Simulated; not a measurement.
Q: Rn+, configuration [Hg] 6p5. Method: Dirac Kohn-Sham, LDA (Slater exchange, Perdew-Wang correlation), spin-unpolarised, spherical densities, finite nucleus; open shells fill j = l - 1/2 first; Fermi nuclear charge, rms radius 5.6915 fm; computed with a radial shooting solver on a logarithmic mesh with Libxc functionals. Some entries of the table are withheld. Estimate them.

| orbital | occ. | eigenvalue (eV) | r(max) (bohr) |
|---|---|---|---|
| 1s1/2 | 2 | -98289.59 | 0.009134 |
| 2s1/2 | 2 | -17891.50 | (1) |
| 2p1/2 | 2 | -17229.49 | 0.03890 |
| 2p3/2 | 4 | -14481.93 | 0.04709 |
| 3s1/2 | 2 | -4393.714 | 0.1512 |
| 3p1/2 | 2 | -4090.233 | 0.1404 |
| 3p3/2 | 4 | -3468.946 | 0.1569 |
| 3d3/2 | 4 | -2970.511 | 0.1212 |
| 3d5/2 | 6 | -2840.310 | 0.1257 |
| 4s1/2 | 2 | -1053.240 | 0.3382 |
| 4p1/2 | 2 | -919.0623 | 0.3348 |
| 4p3/2 | 4 | -762.6351 | 0.3676 |
| 4d3/2 | 4 | -544.0043 | (2) |
| 4d5/2 | 6 | -514.8505 | (3) |
| 4f5/2 | 6 | -229.1292 | (4) |
| 4f7/2 | 8 | -222.0830 | (5) |
| 5s1/2 | 2 | -209.8612 | 0.7204 |
| 5p1/2 | 2 | -161.0051 | 0.7481 |
| 5p3/2 | 4 | -128.0426 | 0.8225 |
| 5d3/2 | 4 | -57.8585 | 0.9208 |
| 5d5/2 | 6 | -53.4070 | 0.9482 |
| 6s1/2 | 2 | -30.6872 | 1.639 |
| 6p1/2 | 2 | -18.9444 | 1.855 |
| 6p3/2 | 3 | -14.9434 | 2.094 |

A: 
(1) 2s1/2 r(max) (bohr): 0.05370
(2) 4d3/2 r(max) (bohr): 0.3570
(3) 4d5/2 r(max) (bohr): 0.3668
(4) 4f5/2 r(max) (bohr): 0.3182
(5) 4f7/2 r(max) (bohr): 0.3226

The run behind this took 0.18 s on one thread (processor not recorded).
